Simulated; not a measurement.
Reaction (formal exchange of groups at the Si–C bond): `O=C[SiH](O)Cl` + `C[NH][GeH2][OH]` → `[OH][GeH2][NH][SiH](O)Cl` + `CC=O`

Calculated with an electronic-structure code (gas phase, PBE0-D4/def2-TZVP geometries, no zero-point term in ΔE). CBS: MP2 limit from def2 TZ/QZ plus the TZ coupled-cluster correction, frozen cores. This one scheme is used for every species. Functionals use def2-TZVPP. B3LYP here is the variant with VWN-RPA as its local correlation; programs differ in this. For Ge outer-core shells are correlated without core-valence functions, which leaves a few kJ/mol of doubt a bond. Scalar relativity is left out up to krypton. Each species was taken in one conformer, which may not be the lowest.

`O=C[SiH](O)Cl`:

```xyz
8

O     1.453    0.141   -1.282
C     0.993   -0.613   -0.457
Si   -0.634   -0.079    0.414
O    -1.093    1.280   -0.347
Cl   -0.132    0.219    2.379
H     1.532   -1.553   -0.206
H    -1.723   -1.074    0.383
H    -0.397    1.678   -0.883
```

`C[NH][GeH2][OH]`:

Z-matrix (Å, degrees):
```
C
N 1 1.449
H 1 1.098 2 114.2
H 1 1.094 2 110.5 3 122.1
H 1 1.093 2 109.5 3 -120.3
Ge 2 1.821 1 121.2 3 77.8
H 2 1.008 1 113.1 3 -65.7
O 6 1.790 2 114.3 1 -58.2
H 6 1.531 2 108.6 1 55.4
H 6 1.539 2 106.4 1 -179.4
H 8 0.959 6 112.9 2 -68.7
```

`[OH][GeH2][NH][SiH](O)Cl`:

Cartesian coordinates in Å:
```
O 0.627 -0.713 -1.695
Ge -1.007 -0.223 -1.124
N -0.662 0.799 0.343
Si 0.482 0.401 1.555
O 1.337 -0.885 1.050
Cl 1.631 2.081 1.882
H 0.617 -1.485 -2.265
H -1.714 0.641 -2.179
H -1.771 -1.514 -0.788
H -0.939 1.766 0.260
H -0.088 0.053 2.868
H 1.486 -0.921 0.092
```

`CC=O`:

Z-matrix (Å, degrees):
```
C
C 1 1.494
H 1 1.089 2 111.0
H 1 1.095 2 109.4 3 121.8
H 1 1.095 2 109.4 3 -121.8
O 2 1.200 1 124.8 3 -0.1
H 2 1.113 1 115.0 3 179.9
```

```
             level  ΔE (kcal/mol)  difference from CCSD(T)/CBS
            PBE-D4          -40.6                          2.6
           PBE0-D4          -42.8                          0.4
          B3LYP-D4          -42.7                          0.5
           ωB97M-V          -43.4                         -0.2
               PBE          -39.7                          3.5
            r2SCAN          -43.7                         -0.5
             B3LYP          -41.2                          2.0
     HF/def2-TZVPP          -44.1                         -0.9
    MP2/def2-TZVPP          -44.8                         -1.6
SCS-MP2/def2-TZVPP          -43.3                         -0.1
   CCSD/def2-TZVPP          -43.4                         -0.2
CCSD(T)/def2-TZVPP          -43.3                         -0.1
    MP2/def2-QZVPP          -44.7                         -1.5
      HF/CBS(def2)          -44.1                         -0.9
     MP2/CBS(def2)          -44.7                         -1.5
    CCSD/CBS(def2)          -43.3                         -0.1
       CCSD(T)/CBS          -43.2                            0
```

Largest T1 diagnostic among the species: 0.014.

From PBE to PBE0 (25 % exact exchange), in def2-TZVPP and without D4, ΔE moves by −2.2 kcal/mol. The D4 term adds −1.5 kcal/mol with B3LYP and −0.8 kcal/mol with PBE0; it sums over pairs of atoms, weighted by their polarisabilities, and B3LYP, whose exchange is more repulsive, gets the larger term.

CCSD(T)/CBS has its own doubt, a few kJ/mol and more with outer-core shells, so smaller differences from it don't rank the levels.

Wall-clock times of runs on species here (7 to 12 atoms): PBE-D4/def2-TZVPP single point (4 runs), 0.8 to 2.8 s each on 2 to 4 threads, plus one NVIDIA H100 GPU for one of the runs; B3LYP-D4/def2-TZVPP single point (4 runs), 1 to 4 s each on 2 to 4 threads, plus one NVIDIA H100 GPU for one of the runs; B97M-V/def2-TZVPP single point (2 runs), 2.5 to 7 s each on 2 to 4 threads; MP2/def2-QZVPP single point (3 runs), 5 to 18 s each on 2 to 4 threads, plus one NVIDIA H100 GPU for one of the runs; PBE0-D4/def2-TZVP relaxation (4 runs), 12 to 34 s each on 2 to 4 threads, plus one NVIDIA H100 GPU for one of the runs; PBE0-D4/def2-TZVP vibrational analysis (2 runs), 21 s to 1.8 min each on 2 to 4 threads. They ran on various AMD EPYC, Arm Neoverse and Intel Xeon processors. The hosts and some GPUs were shared, and the program was a development build.
